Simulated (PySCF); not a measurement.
Constitutional and geometric isomers with formula C2H7BO. Isolated molecules, 0 K electronic values unless said otherwise. One relaxed conformer stands for each flexible species; it need not be the lowest. Strings in code marks are SMILES.

The brightest of the four lowest singlets (TDA) from two functionals at the same geometries (PBE0-D4/def2-TZVP), both in PySCF: PBE-D3(BJ)/def2-TZVP and B3LYP-D3(BJ)/def2-TZVP. B3LYP has the VWN-RPA correlation part, as in Gaussian. Excitations are Tamm–Dancoff values on a coarser integration grid. The basis has no diffuse functions, so Rydberg states are missing or too high.

```csv
species,PBE-D3(BJ)/def2-TZVP (eV)
`CB(C)O` (C–B–O–H torsion 2°),6.98
`CCOB` (B–O–C–C torsion 115°),7.37
`CBOC` (C–B–O–C torsion 180°),7.70
```

Task: What does B3LYP-D3(BJ)/def2-TZVP give for each?

Result: 
- `CB(C)O` (C–B–O–H torsion 2°): 7.55
- `CCOB` (B–O–C–C torsion 115°): 7.94
- `CBOC` (C–B–O–C torsion 180°): 8.25
Over these rows, drawn at random from the members with no instability flagged (it was tested for open shells, ions and some series alone), PBE minus B3LYP-D3(BJ): mean -0.56 eV, from -0.57 eV to -0.55 eV.
